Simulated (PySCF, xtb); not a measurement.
Al(H)(OH)2(SH2) (AlH5O2S), SMILES S.[AlH]([OH])[OH] (of its parts, which are bonded in the computed structure), neutral, multiplicity 1. The values are those of a single conformer.

Harmonic wavenumbers (cm⁻¹) from GFN2-xTB (xtb) at its own minimum, in rising order: 45, 130, 172, 206, 233, 311, 344, 367, 424, 429, 436, 574, 653, 754, 940, 1134, 1952, 2437, 2455, 3794, 3807.

Problem. What does PBE0-D3(BJ)/def2-SVP (PySCF 2.14.0) give at its own minimum? (The exact figures need the calculation; the answer reports its results.)

Solution. 104, 121, 176, 185, 228, 274, 287, 405, 449, 549, 603, 644, 704, 769, 893, 1195, 1939, 2620, 2723, 3966, 3989. Paired by order, the mean absolute difference is 76 cm⁻¹ and the zero-point energies are 30.9 and 32.6 kcal/mol.
